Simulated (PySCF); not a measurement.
**Rf⁶⁴⁺ (rutherfordium, charge +64): UHF calculation**

Configuration: [Kr] 4d4, high-spin 5D determinant. Calculation: PySCF 2.14, in an even-tempered Gaussian basis (17 s from 11 bohr⁻², ratio 2.5; 14 p from 14 bohr⁻², ratio 2.5; 8 d from 14 bohr⁻², ratio 2.5; 4 f from 59 bohr⁻², ratio 2.7; 3 g from 88 bohr⁻², ratio 2.7); the spin-free X2C one-electron Hamiltonian (Gaussian nucleus).

```json
{"Total energy": "-35086.337411 hartree", "One-electron energy": "-40793.8220 hartree", "Hartree (Coulomb) energy": "6156.0731 hartree", "Exchange energy": "-448.5885 hartree", "⟨S²⟩": "6.0001", "⟨L²⟩": "6.001", "Sum of ⟨r⟩": "5.637 bohr", "Sum of ⟨r²⟩": "1.241 bohr²", "Traceless quadrupole moment −½Σ⟨3z² − r²⟩ along its main axis": "-0.0218 e·bohr²"}
```

```tsv
shell	electrons	mean orbital energy (hartree)	spread (hartree)	rms radius, mean of both spins (bohr)
1s α	1	-5944.13863	0	0.0125
1s β	1	-5944.12564	0	0.0125
2s α	1	-1288.43448	0	0.0507
2s β	1	-1287.92110	0	0.0507
2p α	3	-1057.23802	0.03294	0.0497
2p β	3	-1056.65396	0.14283	0.0497
3s α	1	-440.96492	0	0.129
3s β	1	-440.72159	0	0.129
3p α	3	-376.96857	0.14255	0.136
3p β	3	-376.68202	0.22096	0.136
3d α	5	-327.94116	0.37852	0.125
3d β	5	-327.35699	0.26215	0.125
4s α	1	-206.12028	0	0.260
4s β	1	-204.73547	0	0.260
4p α	3	-182.52695	0.19331	0.280
4p β	3	-180.91945	0.29578	0.280
4d α	4	-163.05827	0.26022	0.280
```

Spin-orbit coupling is strong in this species (close to jj coupling), so the high-spin LS determinant is a model state, not a physical level.

Densities and radii are taken from the X2C orbitals without a picture-change correction, which distorts them close to the nucleus.

Spin-orbit constants ζ (cm⁻¹) from the X2C one-electron operator on these orbitals: bare nucleus, nucleus screened by l(l+1)(2l+1)/3 electrons, and screened by the Breit-Pauli mean field of the electrons.

| shell | bare | screened nucleus | mean field |
| --- | --- | --- | --- |
| 2p | 32330000 | 31700000 | 31560000 |
| 3p | 8047000 | 7892000 | 7863000 |
| 3d | 1161000 | 1049000 | 1028000 |
| 4p | 2724000 | 2671000 | 2663000 |
| 4d | 390800 | 353200 | 347200 |

To first order the Landé constant is A = 86800 cm⁻¹, so the lowest level has J = 0 and lies 64.6 eV below the centre of the term. This holds in LS coupling only, and this species is close to jj coupling.
